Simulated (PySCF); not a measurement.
Two species compared at the same levels of theory.

First species: C7H11FO2.
Z-matrix (Å and degrees, PBE0-D3(BJ)/def2-SVP geometry), rows numbered from 1:
```
C 
O   1  1.3943
C   2  1.4018  1  115.51
C   3  1.5183  2  107.57  1  -165.12
C   4  1.5131  3  110.66  2  -177.29
F   5  1.3785  4  109.87  3  -173.23
C   5  1.5191  4  112.32  3    65.20
C   7  1.5107  5  112.68  4   -41.27
O   8  1.4134  7  116.07  5    77.66
C   9  1.4090  8   62.87  7  -112.89
H   1  1.0989  2  107.49  3   174.00
H   1  1.1087  2  111.84  3    55.13
H   1  1.1063  2  113.08  3   -67.07
H   3  1.1138  2  109.51  1   -46.44
H   4  1.1008  3  108.53  2   -56.33
H   4  1.0991  3  109.41  2    61.43
H   5  1.1068  4  109.01  3   -56.40
H   7  1.1003  5  110.22  4  -164.80
H   7  1.1025  5  108.05  4    78.52
H   8  1.0983  7  115.97  5  -144.73
H  10  1.0991  3  116.02  2   -63.44
```

Second species: C₄H₁₀NPSi₂.
Bonds: C1–N2, N2–C3 (aromatic), C3–P4 (aromatic), P4–C5 (aromatic), C5–Si6, C5–C7 (aromatic), C7–Si8, N2–C7 (aromatic). Hydrogens: H9, H10, H11 on C1; H12 on C3; H13, H14, H15 on Si6; H16, H17, H18 on Si8.

Levels: PBE0/def2-SVPD for HOMO energy, LUMO energy, HOMO–LUMO gap and static isotropic polarisability; TDDFT PBE0/def2-SVPD for lowest singlet excitation; TDA PBE0/def2-SVPD for lowest triplet excitation (Tamm–Dancoff); ΔSCF PBE0/def2-SVPD for vertical ionisation energy. Geometries: PBE0-D3(BJ)/def2-SVP. Each species is one conformer at its optimised geometry, gas phase, non-relativistic unless stated; the electronic structure was computed with PySCF and density fitting.

```json
{"property": "HOMO energy", "column X": "-7.60 eV", "column Y": "-6.53 eV"}
{"property": "LUMO energy", "column X": "0.48 eV", "column Y": "-0.64 eV"}
{"property": "HOMO–LUMO gap", "column X": "8.08 eV", "column Y": "5.89 eV"}
{"property": "lowest singlet excitation", "column X": "6.97 eV", "column Y": "5.03 eV"}
{"property": "lowest triplet excitation (Tamm–Dancoff)", "column X": "6.81 eV", "column Y": "3.56 eV"}
{"property": "static isotropic polarisability", "column X": "87.2 au", "column Y": "136.0 au"}
{"property": "vertical ionisation energy", "column X": "9.47 eV", "column Y": "8.20 eV"}
```

(1) Which column belongs to which species?

(2) How does each property change from the first species to the second?

Results:

(1) Column X is the first species and column Y the second. The first has 21 atoms and 78 electrons, the second 18 and 84.

(2) HOMO energy +1.07 eV; LUMO energy -1.12 eV; HOMO–LUMO gap -2.19 eV; lowest singlet excitation -1.94 eV; lowest triplet excitation (Tamm–Dancoff) -3.25 eV; static isotropic polarisability +48.8 au; vertical ionisation energy -1.27 eV.

On the first: No computed singlet falls in the visible range (750 to 380 nm, 1.65 to 3.26 eV); S1 lies 3.71 eV above its blue end. The vertical singlet–triplet gap S1 − T1 is 0.16 eV (TDDFT singlet less Tamm–Dancoff triplet; S1: HOMO→LUMO, weight 0.92; T1: HOMO→LUMO, weight 0.87).

On the second: The polarisability is 20.15 Å³ as a volume (1 au = 0.148185 Å³), or 1.62 au for each of the 84 electrons. The principal polarisabilities are 94.9, 152.9 and 160.1 au; their mean is the isotropic value.

Timing: of two timed runs behind this (TDDFT PBE0/def2-SVPD; inputs of 18 to 21 atoms), the shorter needed 3.9 min of wall time and the longer 9.7 min, on one thread of Intel Xeon Platinum 8259CL (where recorded). Some hosts were shared with other jobs.
